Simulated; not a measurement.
Naphthalocyanine complexes: PBE0-D4/def2-TZVP single points on relaxed structures, gas phase. Core potentials for Mo, no spin–orbit coupling. HOMO and LUMO are taken over both spins. Binding counts from free atoms in the multiplicity of their measured ground term, without zero-point energy. Singlets are spin-restricted. Sets without diffuse functions give affinities that are too small. The spins of the ions were chosen, not always searched. Names give formal oxidation states. A dash marks a value that wasn't run or was left out as unsound. The structures are stationary points that may keep the symmetry of their start. Remarks come from the PBE and PBE0 runs and from stability tests at other levels; not every state was tested. HOMO above LUMO (over both spins in singlets and doublets, within one spin in higher multiplets; at PBE or PBE0), or a gap under 0.15 eV within one spin, warns that the state may not be the lowest or that an electron is smeared out.

| species | atoms | state | geometry | HOMO (eV) | LUMO (eV) | gap (eV) | vertical IE (eV) | vertical EA (eV) | binding per atom (eV) | lowest of the spins relaxed | point group (within 0.1 Å) | remarks |
| --- | --- | --- | --- | --- | --- | --- | --- | --- | --- | --- | --- | --- |
| MnCl naphthalocyanine (C48H24ClMnN8) | 82 | quintet; oxidised ion sextet, reduced ion quartet | PBE-D4/def2-SVP | -5.04 | -3.27 | 1.78 | 5.86 | – | 5.71 | – | C4v | gap within one spin near zero at PBE or PBE0 (-1 quartet), spin-contaminated (⟨S²⟩ up to 4.71) (-1 quartet), spin-contaminated (⟨S²⟩ up to 2.39) (triplet) |
| FeCl naphthalocyanine (C48H24ClFeN8) | 82 | sextet; reduced ion quintet | PBE-D4/def2-SVP | -5.00 | -3.40 | 1.60 | – | 2.88 | 5.71 | tie, of quartet/sextet | C2v | quartet lower at PBE, spin states tie at PBE0, gap within one spin near zero at PBE or PBE0 (-1 quintet), spin-contaminated (⟨S²⟩ up to 6.30) (-1 quintet), quartet lowest at PBE0, gap within one spin near zero at PBE or PBE0 (doublet), spin-contaminated (⟨S²⟩ up to 1.33) (doublet) |
| MoO naphthalocyanine (C48H24MoN8O) | 82 | singlet | r2SCAN-D4/def2-SVP | -4.97 | -3.08 | 1.88 | 5.75 | 2.34 | 5.77 | singlet, of singlet/triplet | Cs | restricted SCF unstable in HF, gap within one spin near zero at PBE or PBE0 (+1 doublet), gap within one spin near zero at PBE or PBE0 (-1 doublet), spin-contaminated (⟨S²⟩ up to 0.94) (-1 doublet), gap within one spin near zero at PBE or PBE0 (triplet) |

The gap (eV) runs from 1.60 (FeCl naphthalocyanine) to 1.88 (MoO naphthalocyanine).

Wall times with 82 atoms in the input, where recorded: PBE0-D4/def2-TZVP single point (9 runs), 33 to 81 s each; r2SCAN-D4/def2-SVP relaxation, 62 s; PBE-D4/def2-SVP relaxation (2 runs), 32 to 99 s each. They ran on one NVIDIA H100 GPU, with 11 threads of AMD EPYC 7R13. Launch command of the longest: `dft run in.yaml --threads 11 --pin off --events-out ev --progress --plain --max-ram 174080MiB --backend cuda --devices 0, --max-vram 75GiB`. This isn't a like-for-like benchmark. The hosts were shared, and the program was a development build.
